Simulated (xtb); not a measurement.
H2B, charge +1, singlet, geometry from GFN2-xTB (a state made from the parent by changing its charge); GFN2-xTB (xtb).

Input for xtb:
```
$ xtb mol.xyz --gfn 2 --chrg 1 --acc 30 --json

# file mol.xyz
3

B      0.00000000     0.00000000     0.00000000
H     -0.00000000    -0.00000000    -1.17535462
H      0.00000000     0.00000000     1.17535462
```

It wrote (shortened):

```
   ID    Z sym.   atoms
    1    5 B      1
    2    1 H      2, 3

           -------------------------------------------------
          |                Calculation Setup                |
           -------------------------------------------------

           -------------------------------------------------
          |                 G F N 2 - x T B                 |
           -------------------------------------------------

          ...................................................
          :                      SETUP                      :
          :.................................................:
          :  # basis functions                   6          :
          :  # atomic orbitals                   6          :
          :  # shells                            4          :
          :  # electrons                         4          :
          :  max. iterations                   250          :
          :  Hamiltonian                  GFN2-xTB          :
          :  restarted?                      false          :
          :  GBSA solvation                  false          :
          :  PC potential                    false          :
          :  electronic temp.          300.0000000     K    :
          :  accuracy                   30.0000000          :
          :  -> integral cutoff          0.2000000E+02      :
          :  -> integral neglect         0.3000000E-06      :
          :  -> SCF convergence          0.3000000E-04 Eh   :
          :  -> wf. convergence          0.3000000E-02 e    :
          :  Broyden damping             0.4000000          :
          :  net charge                          1          :
          :  unpaired electrons                  0          :
          ...................................................

 iter      E             dE          RMSdq      gap      omega  full diag
   1     -1.6286194 -0.162862E+01  0.219E+01    3.10       0.0  T
   2     -1.6475019 -0.188824E-01  0.135E+01    2.69       1.0  T
   3     -1.6475549 -0.530581E-04  0.691E-01    2.98       1.0  T
   4     -1.6482408 -0.685908E-03  0.168E-01    3.09       1.0  T
   5     -1.6482449 -0.408348E-05  0.103E-01    3.06       1.0  T
   6     -1.6482549 -0.996060E-05  0.175E-03    3.07      32.9  T
   7     -1.6482549 -0.517476E-08  0.454E-04    3.07     127.1  T

   *** convergence criteria satisfied after 7 iterations ***

         :::::::::::::::::::::::::::::::::::::::::::::::::::::
         ::                     SUMMARY                     ::
         :::::::::::::::::::::::::::::::::::::::::::::::::::::
         :: total energy              -1.625967272629 Eh    ::
         :: gradient norm              0.000000971244 Eh/a0 ::
         :: HOMO-LUMO gap              3.070100160721 eV    ::
         ::.................................................::
         :: SCC energy                -1.648254869532 Eh    ::
         :: -> isotropic ES            0.187695523868 Eh    ::
         :: -> anisotropic ES         -0.010833515430 Eh    ::
         :: -> anisotropic XC         -0.002701656536 Eh    ::
         :: -> dispersion             -0.000143853374 Eh    ::
         :: repulsion energy           0.022287596904 Eh    ::
         :: add. restraining           0.000000000000 Eh    ::
         :: total charge               1.000000000000 e     ::
         :::::::::::::::::::::::::::::::::::::::::::::::::::::

           -------------------------------------------------
          |                Property Printout                |
           -------------------------------------------------

    * Orbital Energies and Occupations

         #    Occupation            Energy/Eh            Energy/eV
      -------------------------------------------------------------
         1        2.0000           -0.8586079             -23.3639
         2        2.0000           -0.8537942             -23.2329 (HOMO)
         3                         -0.7409701             -20.1628 (LUMO)
         4                         -0.7409701             -20.1628
         5                         -0.2102966              -5.7225
         6                          0.2005505               5.4573
      -------------------------------------------------------------
                  HL-Gap            0.1128241 Eh            3.0701 eV
             Fermi-level           -0.7973821 Eh          -21.6979 eV

     #   Z          covCN         q      C6AA      α(0)
     1   5 B        1.874     0.549    29.125    11.364
     2   1 H        0.937     0.225     0.978     1.546
     3   1 H        0.937     0.225     0.978     1.546

 Mol. C6AA /au·bohr⁶  :         53.943220
 Mol. C8AA /au·bohr⁸  :       1666.644890
 Mol. α(0) /au        :         14.457138

Wiberg/Mayer (AO) data.
largest (>0.10) Wiberg bond orders for each atom

 ---------------------------------------------------------------------------
     #   Z sym  total        # sym  WBO       # sym  WBO       # sym  WBO
 ---------------------------------------------------------------------------
     1   5 B    1.896 --     3 H    0.948     2 H    0.948
     2   1 H    0.949 --     1 B    0.948
     3   1 H    0.949 --     1 B    0.948
 ---------------------------------------------------------------------------

Topologies differ in total number of bonds
Writing topology from bond orders to xtbtopo.mol

molecular dipole:
                 x           y           z       tot (Debye)
 q only:        0.000       0.000       0.000
   full:       -0.000       0.000       0.000       0.000
molecular quadrupole (traceless):
                xx          xy          yy          xz          yz          zz
 q only:       -1.112       0.000      -1.112       0.000       0.000       2.223
  q+dip:       -2.097       0.000      -2.097       0.000       0.000       4.195
   full:       -0.515      -0.000      -0.515       0.000       0.000       1.030

           -------------------------------------------------
          | TOTAL ENERGY               -1.625967272629 Eh   |
          | GRADIENT NORM               0.000000971244 Eh/α |
          | HOMO-LUMO GAP               3.070100160721 eV   |
           -------------------------------------------------

normal termination of xtb
```
